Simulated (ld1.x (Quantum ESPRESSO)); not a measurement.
**PBE PAW dataset for Bi, scalar-relativistic all-electron reference.**

ld1.x (Quantum ESPRESSO) 7.5 was run on this input:

```
&input
   title='Bi', zed=83., rel=1, dft='PBE', iswitch=3,
   config='[Xe] 4f14 5d10 6s2 6p3',
   nld=3, rlderiv=2.35, eminld=-9.0, emaxld=5.0, deld=0.04
 /
 &inputp
   pseudotype=3, lpaw=.true., tm=.true., lloc=-2, rcloc=1.85,
   nlcc=.true., new_core_ps=.true., rcore=0.90,
   which_augfun='PSQ', rmatch_augfun_nc=.true.,
   file_pseudopw='Bi.UPF', file_wfcaegen='ae.wfc', file_wfcncgen='nc.wfc', file_beta='beta', file_chi='chi', file_wfcusgen='us.wfc'
 /
6
6S  1  0   2.00   0.00  2.00  2.15  0.0
6S  1  0   0.00  -0.40  2.00  2.15  0.0
5P  2  1   6.00   0.00  1.55  1.70  0.0
6P  3  1   3.00   0.00  1.55  1.70  0.0
5D  3  2  10.00   0.00  1.05  1.35  0.0
5D  3  2   0.00  -1.10  1.05  1.35  0.0
 &test
   configts(1)='5p6 5d10 6s2 6p3'
 /
```

Command:

```bash
ld1.x < Bi.in > Bi.out
```

Resulting log (shortened: banner, matrices, multipoles, cross overlaps and the repeated all-electron block are left out):

```
Program LD1 v.7.5
     --------------------------- All-electron run ----------------------------

     Bi
     scalar relativistic calculation

     atomic number is 83.00
     dft =PBE   lsd =0 sic =0 latt =0  beta=0.20 tr2=1.0E-14
     Exchange-correlation= PBE
                           (   1   4   3   4   0   0   0)
     mesh =1283 r(mesh) = 100.09897 a.u. xmin = -7.00 dx = 0.01250
     1 Ry =  13.60569312 eV, c = 137.03599908

     n l     nl                  e(Ry)          e(Ha)          e(eV)
     1 0     1S 1( 2.00)     -6665.5073     -3332.7537    -90688.8472
     2 0     2S 1( 2.00)     -1197.5885      -598.7943    -16294.0217
     2 1     2P 1( 6.00)     -1024.1629      -512.0815    -13934.4465
     3 0     3S 1( 2.00)      -289.0843      -144.5421     -3933.1922
     3 1     3P 1( 6.00)      -239.5522      -119.7761     -3259.2741
     4 0     4S 1( 2.00)       -66.3549       -33.1775      -902.8047
     4 1     4P 1( 6.00)       -50.1307       -25.0653      -682.0624
     3 2     3D 1(10.00)      -189.8837       -94.9419     -2583.5000
     5 0     5S 1( 2.00)       -11.5973        -5.7987      -157.7897
     5 1     5P 1( 6.00)        -7.0454        -3.5227       -95.8579
     4 2     4D 1(10.00)       -31.6089       -15.8044      -430.0605
     4 3     4F 1(14.00)       -11.2154        -5.6077      -152.5933
     5 2     5D 1(10.00)        -1.9905        -0.9953       -27.0822
     6 0     6S 1( 2.00)        -1.0640        -0.5320       -14.4766
     6 1     6P 1( 3.00)        -0.3359        -0.1680        -4.5707

     final scf error:  3.7E-15 reached in  29 iterations

     Etot =  -43061.551493 Ry,  -21530.775746 Ha, -585882.255011 eV

     Ekin =   48864.622193 Ry,   24432.311096 Ha,  664837.054128 eV
     Encl = -107661.855134 Ry,  -53830.927567 Ha,-1464814.162009 eV
     Eh   =   16524.784288 Ry,    8262.392144 Ha,  224831.143949 eV
     Exc  =    -789.102840 Ry,    -394.551420 Ha,  -10736.291080 eV

     normalization and overlap integrals

     s(1S/1S) =  1.000000  <r> =   0.0158  <r2> =    0.0003  r(max) =   0.0096
     s(2S/2S) =  1.000000  <r> =   0.0665  <r2> =    0.0052  r(max) =   0.0561
     s(2P/2P) =  1.000000  <r> =   0.0605  <r2> =    0.0045  r(max) =   0.0471
     s(3S/3S) =  1.000000  <r> =   0.1716  <r2> =    0.0337  r(max) =   0.1582
     s(3P/3P) =  1.000000  <r> =   0.1737  <r2> =    0.0350  r(max) =   0.1582
     s(4S/4S) =  1.000000  <r> =   0.3770  <r2> =    0.1603  r(max) =   0.3565
     s(4P/4P) =  1.000000  <r> =   0.4026  <r2> =    0.1841  r(max) =   0.3748
     s(3D/3D) =  1.000000  <r> =   0.1575  <r2> =    0.0290  r(max) =   0.1295
     s(5S/5S) =  1.000000  <r> =   0.8309  <r2> =    0.7730  r(max) =   0.7739
     s(5P/5P) =  1.000000  <r> =   0.9481  <r2> =    1.0130  r(max) =   0.8553
     s(4D/4D) =  1.000000  <r> =   0.4225  <r2> =    0.2059  r(max) =   0.3795
     s(4F/4F) =  1.000000  <r> =   0.4410  <r2> =    0.2322  r(max) =   0.3434
     s(5D/5D) =  1.000000  <r> =   1.2346  <r2> =    1.7660  r(max) =   1.0316
     s(6S/6S) =  1.000000  <r> =   2.1725  <r2> =    5.3476  r(max) =   1.8798
     s(6P/6P) =  1.000000  <r> =   3.0603  <r2> =   10.8777  r(max) =   2.4441

     ------------------------ End of All-electron run ------------------------

     --------------------- Generating PAW atomic setup --------------------

      Generating local potential from pseudized AE potential:
      Matching radius rcloc =   1.8500
      Enforcing V''(0)=0 (lloc=-2)

      Local pseudo, rcloc= 1.833 Estimated cut-off energy=     9.67 Ry

      Computing core charge for nlcc:

       r > 0.91 : true rho core
      Core charge pseudized with two Bessel functions
      Integrated core pseudo-charge :  14.13
      Wfc-us  6S rcutus= 2.130  Estimated cut-off energy=    10.35 Ry
      Wfc-us  6S rcutus= 2.130  Estimated cut-off energy=    11.57 Ry
      Wfc-us  5P rcutus= 1.701  Estimated cut-off energy=    30.69 Ry
      Wfc-us  6P rcutus= 1.701  Estimated cut-off energy=    57.20 Ry
      Wfc-us  5D rcutus= 1.358  Estimated cut-off energy=    62.76 Ry
      Wfc-us  5D rcutus= 1.358  Estimated cut-off energy=    65.57 Ry

     Required augmentation: PSQ   radius:    2.150000

     Q pseudized with Bessel functions
     Expected ecutrho=     347.9883 due to l1=  2   l2=  2

     Estimated PAW energy =-1086.629496 Ryd

     ------------------- End of pseudopotential generation -------------------

     Computing logarithmic derivative in   2.33948
     Computing logarithmic derivative in   2.33948
     Computing the partial wave expansion
     R is outside the sphere for l=    0 j= 0.00
     R is outside the sphere for l=    0 j= 0.00
     R is outside the sphere for l=    1 j= 0.00
     R is outside the sphere for l=    1 j= 0.00
     R is outside the sphere for l=    2 j= 0.00
     R is outside the sphere for l=    2 j= 0.00

     ---------------------- Testing the pseudopotential ----------------------

     Bi
     scalar relativistic calculation

     atomic number is 83.00   valence charge is 21.00
     dft = SLA  PW   PBX  PBC   lsd =0 sic =0 latt =0  beta=0.20 tr2=1.0E-14
     mesh =1283 r(mesh) = 100.09897 xmin = -7.00 dx = 0.01250

     n l     nl             e AE (Ry)        e PS (Ry)    De AE-PS (Ry)
     2 1     5P   1( 6.00)       -7.04542       -7.04527       -0.00015
     3 2     5D   1(10.00)       -1.99050       -1.99041       -0.00009
     1 0     6S   1( 2.00)       -1.06401       -1.06398       -0.00003
     3 1     6P   1( 3.00)       -0.33594       -0.33592       -0.00001

     eps = 4.4E-15  iter =  9

     Etot =  -43061.551493 Ry,  -21530.775746 Ha, -585882.255011 eV
     Etotps = -1086.629512 Ry,    -543.314756 Ha,  -14784.347684 eV

     Ekin =     567.576448 Ry,     283.788224 Ha,    7722.270972 eV
     Encl =   -1147.402093 Ry,    -573.701046 Ha,  -15611.200761 eV
     Ehrt =     282.299442 Ry,     141.149721 Ha,    3840.879576 eV
     Ecxc =    -789.103309 Ry,    -394.551655 Ha,  -10736.297470 eV
     (Ecc =     -41.329678 Ry,     -20.664839 Ha,    -562.318922 eV)

     ---------------------- End of pseudopotential test ----------------------
```

Generation and configuration tests took about 3.2 s on one core of a shared server CPU.

Transferability test of the new file with ld1.x, input:

```
&input
   title='Bi', zed=83., rel=1, dft='PBE', iswitch=2,
   config='[Xe] 4f14 5d10 6s2 6p3'
 /
 &test
   file_pseudo='Bi.UPF', nconf=8,
   configts(1)='5p6 5d10 6s2 6p3',
   configts(2)='5p6 5d10 6s2 6p2',
   configts(3)='5p6 5d10 6s2 6p1',
   configts(4)='5p6 5d10 6s2 6p0',
   configts(5)='5p5 5d10 6s2 6p3',
   configts(6)='5p6 5d10 6s0 6p5',
   configts(7)='5p6 5d10 6s2 6p3.3',
   configts(8)='5p6 5d10 6s1 6p0'
 /
```

```bash
ld1.x < Bi.test.in > Bi.test.out
```

Pseudopotential blocks of its output, shortened (energy terms left out):

```
     ---------------------- Testing the pseudopotential ----------------------

     n l     nl             e AE (Ry)        e PS (Ry)    De AE-PS (Ry)
     2 1     5P   1( 6.00)       -7.04542       -7.04527       -0.00015
     3 2     5D   1(10.00)       -1.99050       -1.99041       -0.00009
     1 0     6S   1( 2.00)       -1.06401       -1.06398       -0.00003
     3 1     6P   1( 3.00)       -0.33594       -0.33592       -0.00001

     eps = 4.6E-15  iter =  9

     Etot =  -43061.551493 Ry,  -21530.775746 Ha, -585882.255012 eV
     Etotps = -1086.629512 Ry,    -543.314756 Ha,  -14784.347684 eV

     ---------------------- End of pseudopotential test ----------------------

          ---------------------- Testing the pseudopotential ----------------------

     n l     nl             e AE (Ry)        e PS (Ry)    De AE-PS (Ry)
     2 1     5P   1( 6.00)       -7.64384       -7.64587        0.00202
     3 2     5D   1(10.00)       -2.58649       -2.58725        0.00077
     1 0     6S   1( 2.00)       -1.62502       -1.62531        0.00028
     3 1     6P   1( 2.00)       -0.84073       -0.84047       -0.00027

     eps = 2.9E-15  iter = 13

     Etot =  -43060.969920 Ry,  -21530.484960 Ha, -585874.342310 eV
     Etotps = -1086.047766 Ry,    -543.023883 Ha,  -14776.432623 eV
     dEtot_ae =       0.581573 Ry
     dEtot_ps =       0.581746 Ry,   Delta E=      -0.000173 Ry

     ---------------------- End of pseudopotential test ----------------------

          ---------------------- Testing the pseudopotential ----------------------

     n l     nl             e AE (Ry)        e PS (Ry)    De AE-PS (Ry)
     2 1     5P   1( 6.00)       -8.33609       -8.34140        0.00531  !
     3 2     5D   1(10.00)       -3.27313       -3.27487        0.00174
     1 0     6S   1( 2.00)       -2.25679       -2.25740        0.00061
     3 1     6P   1( 1.00)       -1.41074       -1.40954       -0.00121

     eps = 6.0E-15  iter = 19

     Etot =  -43059.849300 Ry,  -21529.924650 Ha, -585859.095501 eV
     Etotps = -1084.927264 Ry,    -542.463632 Ha,  -14761.187416 eV
     dEtot_ae =       1.702193 Ry
     dEtot_ps =       1.702248 Ry,   Delta E=      -0.000056 Ry

     ---------------------- End of pseudopotential test ----------------------

          ---------------------- Testing the pseudopotential ----------------------

     n l     nl             e AE (Ry)        e PS (Ry)    De AE-PS (Ry)
     2 1     5P   1( 6.00)       -9.10127       -9.10976        0.00850  !
     3 2     5D   1(10.00)       -4.02884       -4.03086        0.00202
     1 0     6S   1( 2.00)       -2.93979       -2.94061        0.00082
     3 1     6P   1( 0.00)       -2.02934       -2.02622       -0.00313

     eps = 4.2E-15  iter = 15

     Etot =  -43058.133640 Ry,  -21529.066820 Ha, -585835.752761 eV
     Etotps = -1083.212850 Ry,    -541.606425 Ha,  -14737.861631 eV
     dEtot_ae =       3.417852 Ry
     dEtot_ps =       3.416662 Ry,   Delta E=       0.001190 Ry

     ---------------------- End of pseudopotential test ----------------------
```

The test run then stopped with an error in new_paw_hamiltonian: “negative rho”.
